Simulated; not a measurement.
C3+, configuration [He] 2s1 (the NIST ground configuration). Method: scalar-relativistic Kohn-Sham, Wu-Cohen GGA, spin-polarised, spherical densities, finite nucleus; open shells are filled with parallel spins first; Fermi nuclear charge, rms radius 2.4702 fm; computed with a radial shooting solver on a logarithmic mesh with Libxc functionals.

X-ray form factor f0, the Fourier transform of the density (f0(0) = 3):

sin(theta)/lambda (1/angstrom)  f0 (electrons)
0.05                                     2.962
0.1                                      2.855
0.15                                     2.698
0.2                                      2.515
0.25                                     2.328
0.3                                      2.154
0.4                                      1.876
0.5                                      1.685
0.6                                      1.548
0.8                                      1.326
1                                        1.112
1.25                                     0.862
1.5                                      0.654
2                                        0.371

The run behind this took 0.06 s of wall time on one thread (processor not recorded).
